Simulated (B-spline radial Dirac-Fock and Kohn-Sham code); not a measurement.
# Form factor and incoherent scattering function of Cf⁵⁹⁺

System: Cf⁵⁹⁺, configuration [Kr] 4d3.

Calculated with a radial B-spline solver, using configuration-average Dirac-Fock orbitals. f₀ is the Fourier transform of the spherical electron density, S the Waller-Hartree incoherent function, and s = sin θ/λ.

```
s (Å⁻¹)      f₀       S
      0  39.000   0.000
   0.05  38.975   0.023
    0.1  38.901   0.091
   0.15  38.779   0.203
    0.2  38.608   0.359
   0.25  38.390   0.556
    0.3  38.127   0.792
   0.35  37.821   1.066
    0.4  37.472   1.374
   0.45  37.084   1.714
    0.5  36.658   2.081
    0.6  35.705   2.888
    0.7  34.635   3.769
    0.8  33.473   4.700
    0.9  32.241   5.658
      1  30.965   6.625
    1.1  29.667   7.587
    1.2  28.368   8.534
    1.4  25.840  10.358
    1.6  23.494  12.070
    1.8  21.396  13.664
      2  19.569  15.141
    2.5  16.058  18.321
      3  13.555  20.841
    3.5  11.533  22.903
      4   9.785  24.683
      5   7.141  27.654
      6   5.654  29.964
```

f₀ starts at the number of electrons, 39, and has fallen to half at s ≈ 2.01 Å⁻¹. The sum of ⟨r²⟩ over the electrons is 1.341 bohr².
